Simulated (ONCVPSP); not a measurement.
## What one change does to a pseudopotential (neptunium (Np), ONCV)

ONCVPSP 4.0.1 input, shortened (lines: element, Z, core and valence counts, functional; n l f; lmax; l rc ep ncon nbas qcut; lloc lpopt rc5 dvloc0; l nproj debl; icmod fcfact rcfact), PBEsol, scalar-relativistic:

```
  Np 93.00   13    5  -116133      upf
    1    0    2.00
    2    0    2.00
    2    1    6.00
    3    0    2.00
    3    1    6.00
    3    2   10.00
    4    0    2.00
    4    1    6.00
    4    2   10.00
    4    3   14.00
    5    0    2.00
    5    1    6.00
    5    2   10.00
    5    3    4.00
    6    0    2.00
    6    1    6.00
    6    2    2.00
    7    0    1.00
    3
    0    2.55    0.00    3    7    4.30
    1    2.00    0.00    4    8    4.00
    2    3.30    0.00    3    7    3.90
    3    1.35    0.00    4    7    8.10
    4    5    1.05    1.00
    0    2    2.90
    1    2    1.10
    2    2    1.80
    3    2    0.50
    4    0.35    0.00
```

All-electron outer shells of the reference configuration (PBEsol, scalar-relativistic, ld1.x):

| shell | level (eV) | outermost node (bohr) | outermost maximum (bohr) |
| --- | --- | --- | --- |
| 5d | -103.80 | 0.42 | 0.78 |
| 6s | -49.16 | 0.76 | 1.32 |
| 6p | -23.23 | 0.87 | 1.58 |
| 7s | -4.02 | 1.71 | 3.46 |
| 5f | -3.49 | 0.43 | 1.02 |
| 6d | -1.84 | 1.05 | 2.41 |

Change: all radii but the core radius scaled by about 0.90 (s 2.30, p 1.80, d 2.98, f 1.22 bohr); local potential polynomial inside 0.94 bohr (lpopt 5, dvloc0 1 Ha).

Cutoffs: the cutoffs (Ha) at which the residual kinetic energy of the hardest occupied pseudo-wave falls to 1 and 0.1 mHa per electron; they do not see the model core or the augmentation charge, which bear on the density cutoff. Errors are all-electron minus pseudo energies relative to the spin-unpolarised reference configuration.

**Question.** What does the change do?

**Answer.** The potential gets harder (102 Ha and 118 Ha → 127 Ha and 146 Ha); the bound ghosts move from p, s to d, p, s; the lowest positive-energy flag moves from d at 42.2 eV to s at 74.2 eV; the errors of the 4 common tests hardly move. A smaller radius makes the pseudo-wave follow the all-electron one further in, where it bends more sharply, so more plane waves are needed.

| quantity | base | changed |
| --- | --- | --- |
| cutoff, loose | 102 Ha | 127 Ha |
| cutoff, tight | 118 Ha | 146 Ha |
| loose cutoff by channel | s 5.8 Ha, p 27 Ha, d 4.8 Ha, f 102 Ha | s 6.8 Ha, p 51 Ha, d 4.8 Ha, f 127 Ha |
| bound ghosts | s, p | s, p, d |
| GHOST(+) flags under 300 eV | d at 42.2 eV, f at 110.1 eV | s at 74.2 eV, f at 139.5 eV |
| error for 5f4 6s2 6p6 6d1 7s2, meV [ΔE -2.12 eV] | -6.7 | -6.1 |
| error for 5f4 6s2 6p6 6d1 7s1, meV [ΔE 4.74 eV] | -5.1 | -5.4 |
| error for 5f4 6s2 6p6 6d1 7s0, meV [ΔE 16.97 eV] | -7.6 | -8.0 |
| error for 5f4 6s2 6p6 6d1 7s0 7p1, meV [ΔE 8.90 eV] | -3.8 | -4.0 |
| rms error of d²Exc/dni dnj with the model core, mHa | 1.34 | 1.16 |

 A true bound ghost makes a file unfit for plane-wave use even where its test errors are small: the radial tests pick states by their node count and pass the ghost by.

Two timed runs behind this took 16 s of wall time each, on one thread (processor not recorded).
